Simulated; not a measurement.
Computed with an electronic-structure code on PBE0-D4/def2-TZVP structures; ΔE is electronic, products minus reactants. CBS: MP2 limit from def2 TZ/QZ plus the TZ coupled-cluster correction, frozen cores. This one scheme is used for every species, atoms too. DFT in def2-TZVPP. B3LYP here is the variant with VWN-RPA as its local correlation; programs differ in this. No spin–orbit coupling; open shells (•) take unrestricted orbitals. Spin–orbit coupling would lower the free atoms: a little for C, O, Si; strongly for I. def2 core potentials past Kr. Bonds to I are less sure, by a few kJ/mol each and by 10 to 20 or more in all where they break to atoms, as the def2 sets lack core-valence functions.

Consider the atomization: `C[Si@H]1O[C@@H]1I` → 2 C• + 5 H• + I• + O• + Si•.

`C[Si@H]1O[C@@H]1I`:

Z-matrix (Å, degrees):
```
C
Si 1 1.847
H 1 1.091 2 110.8
H 1 1.093 2 110.5 3 -120.8
H 1 1.094 2 110.2 3 120.2
O 2 1.678 1 117.2 3 -41.4
C 2 1.804 1 124.8 3 15.2
H 2 1.477 1 114.9 3 178.0
I 7 2.141 2 121.8 1 159.6
H 7 1.086 2 127.7 1 1.9
```

```csv
level,ΔE (kcal/mol),difference from CCSD(T)/CBS
PBE-D4,872.4,19.0
r2SCAN-D4,856.0,2.6
PBE0-D4,853.4,0.0
B3LYP-D4,847.6,-5.8
ωB97X-V,852.8,-0.6
ωB97M-V,851.4,-2.0
B2PLYP,839.7,-13.7
PBE,866.7,13.3
r2SCAN,854.6,1.2
PBE0,848.5,-4.9
B3LYP,838.1,-15.3
HF/def2-TZVPP,597.9,-255.5
MP2/def2-TZVPP,847.1,-6.3
SCS-MP2/def2-TZVPP,838.7,-14.7
CCSD/def2-TZVPP,811.0,-42.4
CCSD(T)/def2-TZVPP,827.3,-26.1
HF/def2-QZVPP,599.5,-253.9
MP2/def2-QZVPP,862.6,9.2
SCS-MP2/def2-QZVPP,855.6,2.2
HF/CBS(def2),599.7,-253.7
MP2/CBS(def2),873.1,19.7
CCSD/CBS(def2),837.0,-16.4
CCSD(T)/CBS,853.4,0
```

Largest T1 diagnostic among the species: 0.012.

The D4 term adds +9.4 kcal/mol with B3LYP and +4.9 kcal/mol with PBE0; it sums over pairs of atoms, weighted by their polarisabilities, and B3LYP, whose exchange is more repulsive, gets the larger term. In def2-TZVPP, CCSD(T) changes the Hartree–Fock value by +229.5 kcal/mol (the triples alone add +16.3 kcal/mol) and MP2 changes it by +249.2 kcal/mol; breaking electron pairs costs correlation energy, which Hartree–Fock lacks.

For atomizations the MP2-based limit and the directly extrapolated one differ by several kJ/mol either way, and by 10 to 25 for some Ge, Se and Sn compounds, so smaller differences from it don't rank the levels.

Wall-clock times of runs on species here (10 atoms): PBE-D4/def2-TZVPP single point, 1.1 s; r2SCAN-D4/def2-TZVPP single point, 1.6 s; B3LYP-D4/def2-TZVPP single point, 1.9 s; wB97M-V/def2-TZVPP single point, 4.1 s; MP2/def2-QZVPP single point, 8 s; CCSD(T)/def2-TZVPP single point, 74 s. They ran on 4 threads of AMD EPYC 9R45. The hosts were shared, and the program was a development build.
